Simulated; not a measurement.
Geometry (Å), basis def2-TZVPD:
```xyz
2

Ta     0.00000     0.00000    -0.20036
F      0.00000     0.00000     1.62515
```

Output of a run of the program:

```
Functional definition: wB97X
integrals: 0.04 GiB planned
581 factors; their error is unknown
integrals: 0.07 GiB planned
141 factors; integrals over basis functions are off by at most 7.1e-5 eV
mean field: 0.37 GiB planned
mean field evaluation 1: about -4260.5661 eV, gradient 4.4e1 eV
mean field evaluation 2: about -4259.7036 eV, gradient 5.7e1 eV
mean field evaluation 4: about -4267.6462 eV, gradient 1.7e0 eV
mean field evaluation 8: about -4267.7219 eV, gradient 1.4e-1 eV
mean field evaluation 16: about -4267.7170 eV, gradient 9.4e-3 eV
mean field evaluation 32: about -4267.7170 eV, gradient 1.7e-5 eV
mean field -4267.71698980 eV, -156.8357066125 hartree, gradient 8.1e-6 eV, S^2 3.769223; 3 other end points of the search recorded, 0 dependent functions left out
reference -4267.71697692 eV, -156.8357061394 hartree; 13, 10 occupied and 70, 73 virtual orbitals, 581 factors
Total energy: -4267.71697692 eV, -156.8357061394 hartree
```

### Question
Write an input that produces this run.

### Answer
Several could match; the one computed here: 
Input:
```yaml
crystal:
  periodic: [false, false, false]
  atoms:
    - {symbol: Ta, position_ang: [-0.00000000, -0.00000000, -0.20036143]}
    - {symbol: F, position_ang: [0.00000000, 0.00000000, 1.62515383]}
basis:
  gaussian:
    orbitals: def2-TZVPD
hamiltonian:
  xc: {name: wB97X}
total_charge: -1
magnetization: {spin_polarized: true, initial_magnetization: 3}
```

This state (charge -1, quartet) is run at the relaxed geometry of the species with charge 0 and multiplicity 3.
